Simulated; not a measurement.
The numbers below are computed, except where a source is named.
Species: At. Configuration: [Xe] 4f14 5d10 6p5 7s2 (not the ground configuration).

Code: a radial shooting solver on a logarithmic mesh with Libxc functionals. Model: scalar-relativistic Kohn-Sham, PBE, spin-polarised, spherical densities, finite nucleus; open shells are filled with parallel spins first (spin-orbit coupling, left out, can overturn this in heavy ions); Fermi nuclear charge, rms radius 5.5391 fm.

Energy parts (eV):
part                       energy
total                  -622007.28
kinetic                 710087.41
electron-nucleus      -1557232.32
Hartree                 236308.93
exchange-correlation    -11171.29

Orbitals (lengths in bohr, moments of r in powers of bohr; <r^-3> diverges for s and p1/2; r(max) is where P^2 peaks; r(90%) holds 90 % of the orbital's charge):
| orbital | occ. | eigenvalue (eV) | <1/r> | r(max) | r(90%) | <r^-3> |
|---|---|---|---|---|---|---|
| 1s up | 1 | -95868.53 | 107.2 | 0.009303 | 0.0281 | - |
| 1s down | 1 | -95868.51 | 107.2 | 0.009303 | 0.0281 | - |
| 2s up | 1 | -17390.98 | 25.21 | 0.05433 | 0.100 | - |
| 2s down | 1 | -17390.97 | 25.21 | 0.05433 | 0.100 | - |
| 2p up | 3 | -14799.22 | 21.86 | 0.04555 | 0.0961 | 34170 |
| 2p down | 3 | -14799.20 | 21.86 | 0.04555 | 0.0961 | 34170 |
| 3s up | 1 | -4251.891 | 9.337 | 0.1533 | 0.243 | - |
| 3s down | 1 | -4251.877 | 9.337 | 0.1533 | 0.243 | - |
| 3p up | 3 | -3516.164 | 8.373 | 0.1542 | 0.252 | 8038 |
| 3p down | 3 | -3516.148 | 8.373 | 0.1542 | 0.252 | 8037 |
| 3d up | 5 | -2798.361 | 7.833 | 0.1257 | 0.237 | 952.5 |
| 3d down | 5 | -2798.346 | 7.833 | 0.1257 | 0.237 | 952.5 |
| 4s up | 1 | -1009.992 | 4.040 | 0.3435 | 0.520 | - |
| 4s down | 1 | -1009.968 | 4.040 | 0.3435 | 0.520 | - |
| 4p up | 3 | -768.9195 | 3.612 | 0.3636 | 0.562 | 2018 |
| 4p down | 3 | -768.8939 | 3.612 | 0.3636 | 0.562 | 2018 |
| 4d up | 5 | -499.9740 | 3.255 | 0.3684 | 0.603 | 213.6 |
| 4d down | 5 | -499.9451 | 3.255 | 0.3684 | 0.603 | 213.7 |
| 4f up | 7 | -205.7641 | 2.883 | 0.3275 | 0.657 | 45.00 |
| 4f down | 7 | -205.7317 | 2.883 | 0.3275 | 0.657 | 45.01 |
| 5s up | 1 | -197.4892 | 1.742 | 0.7362 | 1.12 | - |
| 5s down | 1 | -197.4187 | 1.741 | 0.7362 | 1.12 | - |
| 5p up | 3 | -127.9251 | 1.500 | 0.8195 | 1.28 | 409.8 |
| 5p down | 3 | -127.8537 | 1.500 | 0.8196 | 1.28 | 409.9 |
| 5d up | 5 | -50.4204 | 1.178 | 0.9631 | 1.65 | 31.33 |
| 5d down | 5 | -50.2675 | 1.181 | 0.9627 | 1.64 | 31.47 |
| 6p up | 3 | -13.8078 | 0.5411 | 2.055 | 3.42 | 52.32 |
| 6p down | 2 | -13.1045 | 0.5388 | 2.053 | 3.46 | 52.00 |
| 7s up | 1 | -3.1269 | 0.2482 | 4.422 | 7.34 | - |
| 7s down | 1 | -3.0313 | 0.2433 | 4.494 | 7.45 | - |

The highest occupied level is 7s down at -3.031 eV. The electron density at the nucleus is 3.806e+06 e/bohr^3 (large components only). The density falls to 0.001 e/bohr^3 at r = 5.71 bohr. Spin moment in Bohr magnetons: 1.

Run time: the run behind this took 0.23 s of wall time on one thread (processor not recorded).
